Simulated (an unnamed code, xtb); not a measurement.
**Relative energy of two isomers of C3H9FO2Si2**

We compare I, `CO[Si@]1(F)CC[SiH2]O1`, a singlet, with II, `C=C[Si@H](F)O[SiH2]OC`, a singlet. Both are isolated molecules in the gas phase, relaxed with PBE-D3(BJ)/def2-SVP, each in the lowest conformer that the search found.

Runs give these differences E(II) − E(I): GFN2-xTB +0.368 eV; HF/STO-3G +2.585 eV (at GFN2-xTB geometries); r2SCAN-D4/def2-SVP +1.193 eV (at GFN2-xTB geometries).

Q: Estimate E(II) − E(I) at the level CCSD(T)/def2-SVP + ΔMP2/def2-TZVPP.

A: Calculated at CCSD(T)/def2-SVP + ΔMP2/def2-TZVPP: E(II) − E(I) = +1.024 eV, so structure I lies lower.

How the difference moves with the method:

```
                             level             geometry  E(II) − E(I) (eV)  departure from the last row (eV)  job, with rough time for the two
                          GFN2-xTB             GFN2-xTB              +0.368                            −0.656                      optimisation
                         HF/STO-3G             GFN2-xTB              +2.585                            +1.561              single point, 0.56 s
                r2SCAN-D4/def2-SVP             GFN2-xTB              +1.193                            +0.169               single point, 5.8 s
               PBE-D3(BJ)/def2-SVP  PBE-D3(BJ)/def2-SVP              +1.142                            +0.118               optimisation, 2 min
                       HF/def2-SVP  PBE-D3(BJ)/def2-SVP              +0.816                            −0.208           part of the CCSD(T) run
                      MP2/def2-SVP  PBE-D3(BJ)/def2-SVP              +1.061                            +0.037           part of the CCSD(T) run
                  CCSD(T)/def2-SVP  PBE-D3(BJ)/def2-SVP              +0.928                            −0.096                      single point
CCSD(T)/def2-SVP + ΔMP2/def2-TZVPP  PBE-D3(BJ)/def2-SVP              +1.024                                               single point, 2.9 min
```

As drawn, II has 1 C=C, 1 Si–H in place of 1 C–Si, 1 C–C, 1 C–H. Structure I has a 5-membered ring, II no ring.

The levels shown agree on the order. The largest departure from CCSD(T)/def2-SVP + ΔMP2/def2-TZVPP is that of HF/STO-3G, 1.561 eV. The last row adds to CCSD(T) the change of the MP2 difference between the two basis sets, here +0.096 eV.

With thermal terms from frequencies at re-optimised GFN2-xTB minima (ideal gas, soft modes damped towards free rotors, one conformer each, 298.15 K, 1 atm): on the last row, ΔE + ΔZPE = +0.880, ΔH = +0.920, ΔG = +0.819 eV.

The correlated steps freeze 16 core orbitals. Run with the unnamed code, xtb 6.7.1; the last row on 4 threads of Arm Neoverse V1 on a shared host.
